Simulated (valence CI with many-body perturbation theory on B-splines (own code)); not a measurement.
## Hs75+: calculated level list

Calculated by configuration interaction combined with many-body perturbation theory (CI+MBPT): five valence electrons over a frozen Dirac-Fock core [Ar] 3d10, a basis of 11 s, 11 p, 10 d, 8 f, 5 g, 2 h functions for each j, with the one-electron correlation potential Σ1 (screened to all orders), the two-electron term Σ2, the three-electron term Σ3, Breit, model QED; selected single and double excitations, second order for the rest, scaled by the run's own slope (own B-spline code, finite nucleus).

The last digits are not significant, and no measured levels were compared; by estimate large intervals hold to a few tenths of a per cent, small ones and those within an open d or f shell to about a per cent. Among the levels kept, up to 2200 cm⁻¹ of a level comes from second order outside the variational space, and about a tenth of that is noise between levels of different J, which matters for small intervals.

Levels 1 to 45 of 195, with energies above the lowest level, (4s^2 4p1/2^2 4p3/2) J=3/2. "Leading %" is the weight of the configuration and term that name the level; weights of strongly mixed levels are sums over their largest components and can fall short, so below about 35 % the name and the second component can differ from the true leading terms, or belong to a minority configuration. In the jj column 3d3/2^4 stands for four electrons in 3d with j = 3/2.

| No. | Configuration | Term | J | E (eV) | Leading % | g | Second component | Leading jj |
| --- | --- | --- | --- | --- | --- | --- | --- | --- |
| 1 | 4s²4p³ | ²P° | 3/2 | 0.0 | 49 | 1.327 | 28 % 4s²4p³ ²D° | 4s^2 4p1/2^2 4p3/2 (100 %) |
| 2 | 4s²4p²4d | ²D | 3/2 | 282.6 | 43 | 0.782 | 32 % 4s²4p²4d ⁴F | 4s^2 4p1/2^2 4d3/2 (100 %) |
| 3 | 4s²4p²4d | ²D | 5/2 | 437.9 | 36 | 1.190 | 18 % 4s²4p²4d ⁴D | 4s^2 4p1/2^2 4d5/2 (100 %) |
| 4 | 4s²4p²4f | ²F° | 5/2 | 739.3 | 38 | 0.860 | 28 % 4s²4p²4f ⁴G° | 4s^2 4p1/2^2 4f5/2 (95 %) |
| 5 | 4s²4p³ | ⁴S° | 3/2 | 754.1 | 55 | 1.455 | 44 % 4s²4p³ ²D° | 4s^2 4p1/2 4p3/2^2 (100 %) |
| 6 | 4s²4p³ | ²D° | 5/2 | 763.7 | 95 | 1.170 |  | 4s^2 4p1/2 4p3/2^2 (95 %) |
| 7 | 4s²4p³ | ²P° | 1/2 | 774.5 | 100 | 0.646 |  | 4s^2 4p1/2 4p3/2^2 (100 %) |
| 8 | 4s²4p²4f | ²F° | 7/2 | 789.9 | 38 | 1.132 | 17 % 4s²4p²4f ⁴F° | 4s^2 4p1/2^2 4f7/2 (100 %) |
| 9 | 4s4p⁴ | ⁴P | 5/2 | 955.5 | 66 | 1.455 | 31 % 4s4p⁴ ²D | 4s 4p1/2^2 4p3/2^2 (97 %) |
| 10 | 4s4p⁴ | ²S | 1/2 | 981.6 | 62 | 2.003 | 23 % 4s4p⁴ ⁴P | 4s 4p1/2^2 4p3/2^2 (94 %) |
| 11 | 4s4p⁴ | ²P | 3/2 | 983.2 | 47 | 1.177 | 31 % 4s4p⁴ ²D | 4s 4p1/2^2 4p3/2^2 (89 %) |
| 12 | 4s²4p²4d | ⁴F | 5/2 | 1034.3 | 46 | 0.958 | 44 % 4s²4p²4d ²F | 4s^2 4p1/2 4p3/2 4d3/2 (99 %) |
| 13 | 4s²4p²4d | ⁴F | 3/2 | 1036.1 | 40 | 0.886 | 26 % 4s²4p²4d ⁴D | 4s^2 4p1/2 4p3/2 4d3/2 (98 %) |
| 14 | 4s²4p²4d | ⁴D | 1/2 | 1036.2 | 80 | 0.191 | 13 % 4s²4p²4d ²P | 4s^2 4p1/2 4p3/2 4d3/2 (99 %) |
| 15 | 4s²4p²4d | ²G | 7/2 | 1043.6 | 57 | 1.006 | 25 % 4s²4p²4d ²F | 4s^2 4p1/2 4p3/2 4d3/2 (99 %) |
| 16 | 4s²4p²4d | ²D | 5/2 | 1069.3 | 38 | 1.136 | 24 % 4s²4p²4d ²F | 4s^2 4p1/2 4p3/2 4d3/2 (98 %) |
| 17 | 4s²4p²4d | ²D | 3/2 | 1073.7 | 36 | 1.183 | 26 % 4s²4p²4d ²P | 4s^2 4p1/2 4p3/2 4d3/2 (91 %) |
| 18 | 4s²4p²4d | ²P | 1/2 | 1074.8 | 39 | 1.669 | 32 % 4s²4p²4d ⁴P | 4s^2 4p1/2 4p3/2 4d3/2 (95 %) |
| 19 | 4s²4p²4d | ⁴D | 7/2 | 1176.1 | 49 | 1.303 | 36 % 4s²4p²4d ⁴F | 4s^2 4p1/2 4p3/2 4d5/2 (100 %) |
| 20 | 4s²4p²4d | ²G | 9/2 | 1186.0 | 65 | 1.175 | 34 % 4s²4p²4d ⁴F | 4s^2 4p1/2 4p3/2 4d5/2 (100 %) |
| 21 | 4s²4p²4d | ²P | 3/2 | 1188.5 | 48 | 1.318 | 23 % 4s²4p²4d ⁴P | 4s^2 4p1/2 4p3/2 4d5/2 (99 %) |
| 22 | 4s²4p²4d | ²F | 5/2 | 1191.8 | 39 | 1.101 | 26 % 4s²4p²4d ²D | 4s^2 4p1/2 4p3/2 4d5/2 (99 %) |
| 23 | 4s²4p²4d | ⁴P | 5/2 | 1206.7 | 42 | 1.295 | 37 % 4s²4p²4d ²D | 4s^2 4p1/2 4p3/2 4d5/2 (98 %) |
| 24 | 4s²4p²4d | ²F | 7/2 | 1210.1 | 68 | 1.134 | 17 % 4s²4p²4d ⁴F | 4s^2 4p1/2 4p3/2 4d5/2 (99 %) |
| 25 | 4s²4p²4d | ²D | 3/2 | 1214.5 | 60 | 0.936 | 23 % 4s²4p²4d ²P | 4s^2 4p1/2 4p3/2 4d5/2 (99 %) |
| 26 | 4s²4p²4d | ²P | 1/2 | 1216.4 | 55 | 1.217 | 38 % 4s²4p²4d ²S | 4s^2 4p1/2 4p3/2 4d5/2 (99 %) |
| 27 | 4s4p³4d | ⁴D° | 5/2 | 1234.8 | 29 | 1.235 | 16 % 4s4p³4d ⁶D° | 4s 4p1/2^2 4p3/2 4d3/2 (98 %) |
| 28 | 4s4p³4d | ⁴D° | 3/2 | 1235.6 | 29 | 1.237 | 19 % 4s4p³4d ⁶D° | 4s 4p1/2^2 4p3/2 4d3/2 (98 %) |
| 29 | 4s4p³4d | ⁴P° | 1/2 | 1236.4 | 48 | 2.269 | 24 % 4s4p³4d ⁶D° | 4s 4p1/2^2 4p3/2 4d3/2 (99 %) |
| 30 | 4s4p³4d | ²F° | 7/2 | 1244.3 | 26 | 1.210 | 22 % 4s4p³4d ⁴F° | 4s 4p1/2^2 4p3/2 4d3/2 (98 %) |
| 31 | 4s4p³4d | ²D° | 3/2 | 1259.9 | 34 | 1.005 | 14 % 4s4p³4d ⁴D° | 4s 4p1/2^2 4p3/2 4d3/2 (93 %) |
| 32 | 4s4p³4d | ²F° | 5/2 | 1267.2 | 36 | 0.924 | 20 % 4s4p³4d ⁴G° | 4s 4p1/2^2 4p3/2 4d3/2 (96 %) |
| 33 | 4s4p³4d | ⁴D° | 1/2 | 1268.7 | 44 | 0.540 | 30 % 4s4p³4d ²P° | 4s 4p1/2^2 4p3/2 4d3/2 (95 %) |
| 34 | 4s²4p4d² | ⁴G° | 5/2 | 1323.7 | 48 | 0.758 | 36 % 4s²4p4d² ²F° | 4s^2 4p1/2 4d3/2^2 (95 %) |
| 35 | 4s²4p4d² | ²P° | 1/2 | 1355.7 | 47 | 0.641 | 34 % 4s²4p4d² ⁴D° | 4s^2 4p1/2 4d3/2^2 (95 %) |
| 36 | 4s²4p4d² | ²D° | 3/2 | 1363.3 | 40 | 0.805 | 30 % 4s²4p4d² ⁴F° | 4s^2 4p1/2 4d3/2^2 (93 %) |
| 37 | 4s4p³4d | ⁴F° | 9/2 | 1374.0 | 51 | 1.327 | 24 % 4s4p³4d ⁶D° | 4s 4p1/2^2 4p3/2 4d5/2 (98 %) |
| 38 | 4s4p³4d | ²D° | 5/2 | 1390.7 | 29 | 1.360 | 22 % 4s4p³4d ⁴D° | 4s 4p1/2^2 4p3/2 4d5/2 (98 %) |
| 39 | 4s4p³4d | ⁴D° | 7/2 | 1398.5 | 31 | 1.256 | 21 % 4s4p³4d ²F° | 4s 4p1/2^2 4p3/2 4d5/2 (96 %) |
| 40 | 4s4p³4d | ²D° | 3/2 | 1401.3 | 37 | 1.110 | 17 % 4s4p³4d ⁴D° | 4s 4p1/2^2 4p3/2 4d5/2 (96 %) |
| 41 | 4s4p³4d | ⁴D° | 7/2 | 1409.2 | 32 | 1.208 | 28 % 4s4p³4d ²F° | 4s 4p1/2^2 4p3/2 4d5/2 (93 %) |
| 42 | 4s4p³4d | ²P° | 1/2 | 1419.1 | 50 | 0.728 | 29 % 4s4p³4d ⁴D° | 4s 4p1/2^2 4p3/2 4d5/2 (98 %) |
| 43 | 4s4p³4d | ²P° | 3/2 | 1422.5 | 32 | 1.326 | 13 % 4s4p³4d ²D° | 4s 4p1/2^2 4p3/2 4d5/2 (93 %) |
| 44 | 4s4p³4d | ²D° | 5/2 | 1426.7 | 35 | 1.105 | 22 % 4s4p³4d ²F° | 4s 4p1/2^2 4p3/2 4d5/2 (93 %) |
| 45 | 4s²4p4d² | ⁴G° | 7/2 | 1468.3 | 44 | 1.002 | 13 % 4s²4p4d² ²G° | 4s^2 4p1/2 4d3/2 4d5/2 (85 %) |

The ionisation energy to 4s²4p² ³P0 of the next ion comes out as 5977.6 eV (NIST: 5980 ± 100 eV (theoretical)). All 195 levels together are meant to be complete up to 2049.9 eV.

Time and hardware: the run behind this needed 9.1 min (wall time) on one thread of Arm Neoverse N1. The host was shared, so the time is rough.
